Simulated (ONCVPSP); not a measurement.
Logarithmic derivatives: Lr (Z = 103), ONCV

Lr, optimised norm-conserving Vanderbilt (ONCV), made with ONCVPSP 4.0.1 (PBEsol, scalar-relativistic). Core [Rn], reference 5f14 7s1.5 7p1.5. Waves: 7s: rc 2.55 bohr, ncon 4, nbas 8, qcut 2.3 1/bohr, 1 projector; 7p: rc 3.40 bohr, ncon 4, nbas 7, qcut 2.5 1/bohr, 2 projectors, debl 3.9 Ha; d scattering state at 0.03 Ha: rc 3.35 bohr, ncon 3, nbas 8, qcut 3.1 1/bohr, 3 projectors, debl 2.5 Ha; 5f: rc 1.40 bohr, ncon 4, nbas 9, qcut 12.9 1/bohr, 2 projectors, debl 0.4 Ha. Local part: polynomial inside 0.85 bohr (lpopt 5, dvloc0 0 Ha). Core correction: Teter function, fcfact 5, rcfact 1.5.

In the d channel the program set the typed energies aside and used -0.135, 2.365, 4.865 Ha. In the f channel the program set the typed energies aside and used -0.562, 0.250 Ha.

The phase is arctan(r·R′/R) of the radial function R(r), unwrapped; energies in Ha, scanned from -2 to 5 Ha. A pole is an energy at which the radial function vanishes at the test radius. The pseudo phase is shifted by a multiple of π to meet the all-electron one at the reference energy, and phase errors are pseudo minus all-electron; the curves can meet again beyond the range given. Levels narrower than the energy grid can be missing from the lists of poles.

```csv
channel,radius (bohr),reference energy (Ha),"poles, all-electron","poles, pseudo",unbroken range about the reference energy with phases within 0.05 rad,phase error 1 Ha above the reference energy (rad)
s,2.58,-0.26,1.39,"0.65, 2.37",below 0.3,-0.212
p,3.44,-0.08,"-1.21, 0.91, 3.78","0.50, 1.01, 3.78",-1.1 to 0.3,-3.102
d,3.40,-0.13,"0.07, 2.04","0.06, 2.04",below 0.4,-0.176
f,1.42,-0.56,0.25,0.25,below 3.7,+0.000
```

Note: ghosts flagged at negative energy: s at -871.7 eV, s at -255.0 eV, p at -437.0 eV, d at -166.2 eV, f at -1635.4 eV; GHOST(+) flagged for p at 16.7 eV. A true bound ghost makes a file unfit for plane-wave use.

Phases in the p channel:

| E (Ha) | all-electron | pseudo |
| --- | --- | --- |
| -1.98 | 1.380 | -1.756 |
| -1.80 | 1.365 | -1.768 |
| -1.62 | 1.345 | -1.782 |
| -1.44 | 1.308 | -1.800 |
| -1.26 | 0.879 | -1.823 |
| -1.08 | -1.798 | -1.853 |
| -0.90 | -1.864 | -1.895 |
| -0.72 | -1.934 | -1.958 |
| -0.54 | -2.042 | -2.064 |
| -0.36 | -2.256 | -2.274 |
| -0.18 | -2.793 | -2.800 |
| 0.00 | -3.752 | -3.758 |
| 0.18 | -4.271 | -4.299 |
| 0.36 | -4.480 | -4.538 |
| 0.54 | -4.588 | -4.811 |
| 0.72 | -4.658 | -7.679 |
| 0.90 | -4.711 | -7.810 |
| 1.08 | -4.758 | -7.879 |
| 1.26 | -4.806 | -7.943 |
| 1.44 | -4.864 | -8.021 |
| 1.62 | -4.951 | -8.151 |
| 1.80 | -5.122 | -8.478 |
| 1.98 | -5.642 | -9.623 |
| 2.16 | -6.919 | -10.469 |
| 2.34 | -7.440 | -10.701 |
| 2.52 | -7.608 | -10.800 |
| 2.70 | -7.689 | -10.857 |
| 2.88 | -7.738 | -10.894 |
| 3.06 | -7.771 | -10.921 |
| 3.24 | -7.797 | -10.944 |
| 3.42 | -7.819 | -10.962 |
| 3.60 | -7.837 | -10.979 |
| 3.78 | -7.854 | -10.995 |
| 3.96 | -7.870 | -11.012 |
| 4.14 | -7.887 | -11.031 |
| 4.32 | -7.905 | -11.055 |
| 4.50 | -7.927 | -11.092 |
| 4.68 | -7.953 | -11.172 |
| 4.86 | -7.990 | -11.596 |

The ONCVPSP run behind this took 5.7 s on one thread (processor not recorded).
